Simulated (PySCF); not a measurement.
Spinor energies of U⁸⁷⁺ (uranium, charge +87)

Start: [He] 2s2 2p1; 2p3/2 filled at m_j = +3/2. Calculated with PySCF 2.14 in an uncontracted even-tempered set (16 s from 88 bohr⁻², ratio 2.4; 13 p from 110 bohr⁻², ratio 2.4; 5 d from 360 bohr⁻², ratio 2.6; 4 f from 540 bohr⁻², ratio 2.6): generalised Hartree-Fock with the X2C-1e Hamiltonian and a Gaussian nucleus; one run each with spin-orbit coupling (SO) screened by Boettger's factors, then bare. This is a chosen level, not necessarily the ground level.

| spinor shell | electrons | ε, screened SO (eV) | ε, bare SO (eV) | weight of nominal j (bare SO) | rms radius, bare SO (bohr) |
| --- | --- | --- | --- | --- | --- |
| 1s1/2 | 2 | -128096.6 | -128097.2 | 1.000 | 0.0152 |
| 2s1/2 | 2 | -32023.7 | -32023.9 | 1.000 | 0.0598 |
| 2p3/2 | 1 | -27573.5 | -27552.1 | 1.000 | 0.0583 |

```csv
quantity,screened SO,bare SO
E (hartree),-13044.97290,-13044.18702
M_J,3/2,3/2
⟨J²⟩,3.750,3.750
⟨L²⟩,2.000,2.000
⟨S²⟩,0.750,0.750
```

Each row is a mean over spinors that exchange with the open shell spreads.

Breit and QED terms are absent; they matter most for the inner s and p1/2 levels.

Densities and radii are taken from the X2C orbitals without a picture-change correction, which distorts them close to the nucleus.
